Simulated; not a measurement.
Species: Mt14+. Configuration: [Xe] 4f14 5d10 5f14 6s1 6p2 (not the ground configuration). All-electron calculation, scalar-relativistic Kohn-Sham, BLYP, spin-polarised, spherical densities, finite nucleus; open shells are filled with parallel spins first (spin-orbit coupling, left out, can overturn this in heavy ions); Fermi nuclear charge, rms radius 6.02 fm (estimated from 0.836 A^(1/3) + 0.57 fm). Program: a radial shooting solver on a logarithmic mesh with Libxc functionals.

Radial electron density D(r) = 4 pi r^2 rho(r):

```
   r/bohr * D(r) (the largest magnitude, 226, reaches the edge; | marks zero)
   0.0022 |                           *
 0.002521 |                              *
 0.002911 |                                 *
 0.003362 |                                   *
 0.003852 |                                     *
 0.004449 |                                       *
 0.005138 |                                        *
 0.005886 |                                        *
 0.006798 |                                        *
 0.007851 |                                      *
 0.008995 |                                     *
  0.01039 |                                   *
    0.012 |                                  *
  0.01374 |                                  *
  0.01587 |                                   *
  0.01833 |                                       *
    0.021 |                                           *
  0.02426 |                                                *
  0.02801 |                                                    *
  0.03209 |                                                      *
  0.03706 |                                                     *
   0.0428 |                                                 *
  0.04943 |                                             *
  0.05664 |                                          *
  0.06541 |                                            *
  0.07554 |                                                *
  0.08654 |                                                     *
  0.09995 |                                                     *
   0.1154 |                                                *
   0.1322 |                                         *
   0.1527 |                                    *
   0.1764 |                                     *
   0.2021 |                                        *
   0.2334 |                                         *
   0.2695 |                                   *
   0.3088 |                          *
   0.3566 |                  *
   0.4118 |               *
   0.4718 |                *
   0.5449 |                *
   0.6293 |              *
    0.721 |           *
   0.8327 |       *
   0.9616 |    *
    1.111 |  *
    1.272 | *
    1.469 |*
    1.697 *
    1.944 *
    2.245 *
    2.593 *
    2.971 *
```

D(r) has 5 maxima, at r = 0.00570, 0.0326, 0.0945, 0.222, 0.524 bohr, and minima at 0.0129, 0.0580, 0.162, 0.429 bohr, inside which lie 1.78, 10.60, 30.34, 62.76 electrons.

Time and hardware: the calculation behind this took 0.67 s on one thread (processor not recorded).
